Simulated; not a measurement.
The numbers below are computed, except where a source is named.
Question: Ionisation ladder of protactinium, from Pa I to Pa XXII. Each ion is in the ground configuration listed by NIST, and IE = E(next ion) - E(this ion). Code: a radial shooting solver on a logarithmic mesh with Libxc functionals. Model: Dirac Kohn-Sham, BLYP, spin-unpolarised, spherical densities, finite nucleus; open shells fill j = l - 1/2 first; Fermi nuclear charge, rms radius 5.6995 fm.

species        configuration  IE, Delta-SCF (eV)  <r> HOMO (bohr)
Pa I        [Rn] 5f2 6d1 7s2               5.471             1.61
Pa II           [Rn] 5f2 7s2              12.750             1.55
Pa III          [Rn] 5f2 6d1              18.159             2.78
Pa IV               [Rn] 5f2                   ?             1.48
Pa V                [Rn] 5f1              45.386             1.38
Pa VI                   [Rn]              73.312             1.77
Pa VII              [Hg] 6p5              86.026             1.73
Pa VIII             [Hg] 6p4              99.099             1.69
Pa IX               [Hg] 6p3              112.50             1.66
Pa X                [Hg] 6p2              138.95             1.49
Pa XI               [Hg] 6p1              154.20             1.47
Pa XII                  [Hg]              191.07             1.36
Pa XIII   [Xe] 4f14 5d10 6s1              207.93             1.34
Pa XIV        [Xe] 4f14 5d10                   ?            0.879
Pa XV          [Xe] 4f14 5d9                   ?            0.868
Pa XVI         [Xe] 4f14 5d8              343.28            0.857
Pa XVII        [Xe] 4f14 5d7              369.51            0.847
Pa XVIII       [Xe] 4f14 5d6              396.19            0.837
Pa XIX         [Xe] 4f14 5d5              423.29            0.827
Pa XX          [Xe] 4f14 5d4              460.83            0.800
Pa XXI         [Xe] 4f14 5d3              489.32            0.791
Pa XXII        [Xe] 4f14 5d2                   ?            0.783

Estimate the withheld Delta-SCF values.

Answer: Pa IV: 30.939 eV (NIST 30.9); Pa XIV: 292.19 eV (NIST 292); Pa XV: 317.50 eV (NIST 316); Pa XXII: 518.20 eV (NIST 518).

Beside tabulated values, note that spin-unpolarised runs miss the spin-polarisation part of the exchange energy of open shells.

Run times: 23 timed runs behind this took 0.16 to 0.22 s of wall time each (median 0.17 s), on one thread (processor not recorded).
